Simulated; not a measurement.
Stepwise reaction of `CN[SiH](N)N` with hydrogen, as a gas-phase model of exchange steps in deposition or etching. ΔE in kJ/mol.

Computed with an electronic-structure code on PBE0-D4/def2-TZVP structures; ΔE is electronic, products minus reactants. CBS: MP2 limit from def2 TZ/QZ plus the TZ coupled-cluster correction, frozen cores. This one scheme is used for every species. Functionals use def2-TZVPP. B3LYP here is the variant with VWN-RPA as its local correlation; programs differ in this. One conformer a species, not always the lowest.

```
step                                reaction  PBE-D4  B3LYP-D4  ωB97M-V  CCSD(T)/CBS
   1  `CN[SiH](N)N` + H₂ → `CN[SiH2]N` + NH₃    47.4      50.0     51.5         50.4
   2     `CN[SiH2]N` + H₂ → `CN[SiH3]` + NH₃    39.9      42.1     43.5         43.5
```

(1) By hand: ΔE of the 2 steps together at CCSD(T)/CBS.

Results:

(1) (50.4) + (43.5) = 93.9 kJ/mol, or 47.0 kJ/mol a step.

In ΔE each step is lower than the one before. All are uphill at CCSD(T)/CBS. PBE-D4 differs from CCSD(T)/CBS by -3.6 to -3.0 kJ/mol a step. Isolated molecules leave out the surface, adducts and barriers. Largest T1 diagnostic: 0.010.

Wall-clock times of runs on species here (2 to 14 atoms): PBE-D4/def2-TZVPP single point (5 runs), 0.1 to 4.6 s each; PBE0-D4/def2-TZVP vibrational analysis (4 runs), 0.15 s to 2.8 min each. They ran on 2 to 4 threads of various AMD EPYC and Arm Neoverse processors (where recorded). Some hosts were shared, so the times are rough. The program was a development build.
